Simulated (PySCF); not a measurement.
Isomers of C6H10F2O, mass 136.070 u with the commonest isotopes. Level of theory: PBE0-D3(BJ)/def2-SVP geometry optimisation, gas phase (PySCF 2.14.0). One conformer each, none proved a minimum here; rigid rotors.

Question: Order these by rotational constant C, largest first.
A. `[F:1][C@@H:2]1[CH2:3][CH2:4][O:5][CH2:6][C@@H:7]([F:8])[CH2:9]1` with F1–C2–C3–C4 -172°, C2–C3–C4–O5 70°, C3–C4–O5–C6 -96°, C4–O5–C6–C7 52°
B. `[F:1][C@@H:2]1[CH2:3][CH2:4][CH2:5][O:6][CH2:7][C@H:8]1[F:9]` with F1–C2–C3–C4 155°, C2–C3–C4–C5 67°, C3–C4–C5–O6 -55°, C4–C5–O6–C7 80°
C. `[CH3:1][CH2:2][C:3]([F:4])([CH2:5][CH3:6])[C:7](=[O:8])[F:9]` with C1–C2–C3–F4 -56°, C2–C3–C5–C6 176°, C2–C3–C7–O8 64°

Answer: C (1196 MHz), A (1095 MHz), B (990.6 MHz).

Question: Order these by out-of-plane moment Σ m c² = (Ia + Ib − Ic)/2, largest first.
A. `[F:1][C@@H:2]1[CH2:3][CH2:4][CH2:5][O:6][CH2:7][C@H:8]1[F:9]` with F1–C2–C3–C4 155°, C2–C3–C4–C5 67°, C3–C4–C5–O6 -55°, C4–C5–O6–C7 80°
B. `[CH3:1][CH2:2][C:3]([F:4])([CH2:5][CH3:6])[C:7](=[O:8])[F:9]` with C1–C2–C3–F4 -56°, C2–C3–C5–C6 176°, C2–C3–C7–O8 64°
C. `[F:1][C@@H:2]1[CH2:3][CH2:4][O:5][CH2:6][C@@H:7]([F:8])[CH2:9]1` with F1–C2–C3–C4 -172°, C2–C3–C4–O5 70°, C3–C4–O5–C6 -96°, C4–O5–C6–C7 52°

Answer: B (94.77 u·Å²), C (56.93 u·Å²), A (27.12 u·Å²).

Question: Order these by dipole moment, smallest first.
A. `[CH3:1][CH2:2][C:3]([F:4])([CH2:5][CH3:6])[C:7](=[O:8])[F:9]` with C1–C2–C3–F4 -56°, C2–C3–C5–C6 176°, C2–C3–C7–O8 64°
B. `[F:1][C@@H:2]1[CH2:3][CH2:4][CH2:5][O:6][CH2:7][C@H:8]1[F:9]` with F1–C2–C3–C4 155°, C2–C3–C4–C5 67°, C3–C4–C5–O6 -55°, C4–C5–O6–C7 80°
C. `[F:1][C@@H:2]1[CH2:3][CH2:4][O:5][CH2:6][C@@H:7]([F:8])[CH2:9]1` with F1–C2–C3–C4 -172°, C2–C3–C4–O5 70°, C3–C4–O5–C6 -96°, C4–O5–C6–C7 52°

Answer: C (1.43 D), A (2.39 D), B (3.31 D).

```csv
SMILES,point group,Ia (u·Å²),Ib (u·Å²),Ic (u·Å²),κ,μa (D),μb (D),μc (D)
CCC(F)(CC)C(=O)F,near Cs,265.76,346.21,422.44,-0.25,0.02,2.26,0.77
F[C@@H]1CCCOC[C@H]1F,C1,229.71,334.70,510.16,-0.14,2.66,1.04,1.66
F[C@@H]1CCOC[C@@H](F)C1,C1,227.92,347.37,461.42,-0.36,1.40,0.14,0.26
```

Time and hardware: 3 timed runs behind this (PBE0-D3(BJ)/def2-SVP geometry optimisation; inputs of 19 atoms) took 2.2 to 4.3 min of wall time each, on one thread of Arm Neoverse V2 (where recorded). Some hosts were shared, so the times are rough.
